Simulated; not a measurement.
Species: Rb12+. Configuration: [Ne] 3s1 3p6 3d8 (not the ground configuration).

Method: scalar-relativistic Kohn-Sham, r2SCAN, spin-polarised, spherical densities, finite nucleus; open shells are filled with parallel spins first (spin-orbit coupling, left out, can overturn this in heavy ions); meta-GGA in the generalised Kohn-Sham scheme; Fermi nuclear charge, rms radius 4.2036 fm; computed with a radial shooting solver on a logarithmic mesh with Libxc functionals.

Energy parts (eV):
part                       energy
total                  -79324.212
kinetic                 81278.447
electron-nucleus      -183708.327
Hartree                 25585.969
exchange-correlation    -2480.300

Orbitals (lengths in bohr, moments of r in powers of bohr):
| orbital | occ. | eigenvalue (eV) | <1/r> | <r> | <r^4> |
|---|---|---|---|---|---|
| 1s up | 1 | -15384.31 | 37.88 | 0.04030 | 0.00001237 |
| 1s down | 1 | -15383.21 | 37.87 | 0.04030 | 0.00001237 |
| 2s up | 1 | -2330.424 | 8.458 | 0.1775 | 0.002382 |
| 2s down | 1 | -2325.922 | 8.464 | 0.1773 | 0.002369 |
| 2p up | 3 | -2099.196 | 8.249 | 0.1549 | 0.001720 |
| 2p down | 3 | -2095.532 | 8.256 | 0.1547 | 0.001710 |
| 3s up | 1 | -585.8604 | 2.931 | 0.4909 | 0.1156 |
| 3s down | 0 | -577.1296 | 2.913 | 0.4931 | 0.1178 |
| 3p up | 3 | -509.9015 | 2.793 | 0.4921 | 0.1255 |
| 3p down | 3 | -501.3148 | 2.777 | 0.4947 | 0.1286 |
| 3d up | 5 | -386.7473 | 2.584 | 0.4722 | 0.1290 |
| 3d down | 3 | -378.2529 | 2.573 | 0.4756 | 0.1343 |

The highest occupied level is 3d down at -378.25 eV. The configuration is held as typed, so some empty levels lie below it. Spin moment in Bohr magnetons: 3. The electron density at the nucleus is 5.528e+04 e/bohr^3 (large components only). The density falls to 0.001 e/bohr^3 at r = 1.52 bohr. The spin density at the nucleus is 468.0 e/bohr^3 (1s 4.6, 2s -3.5, 3s 466.9). Summed over all electrons, <r^2> = 4.355 bohr^2, which gives a Langevin (diamagnetic) susceptibility term of -3.45 x 10^-6 cm^3/mol.

Timing: the calculation behind this needed 0.12 s on one thread (processor not recorded).
